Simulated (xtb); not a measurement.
CuF, quintet, geometry from GFN2-xTB of the parent state (such geometries of metal compounds can be far from the true shape) (another spin typed on purpose, not shown lowest). The run spreads electrons evenly over degenerate levels (zero gap), so it describes an average over configurations, not one pure quintet state.

Here is a job for xtb.
```
$ xtb mol.xyz --gfn 1 --chrg 0 --uhf 4 --json

# file mol.xyz
2

Cu    -0.00000000    -0.00000000    -0.40615773
F      0.00000000     0.00000000     1.30873047
```

Estimate the dipole moment that xtb with GFN1-xTB returns for this input.

1.97 D

What total energy does GFN1-xTB give?

-9.2435 Eh

Estimate the Mulliken partial charges in atom order that GFN1-xTB returns for this input.

Cu1 0.42, F2 -0.42
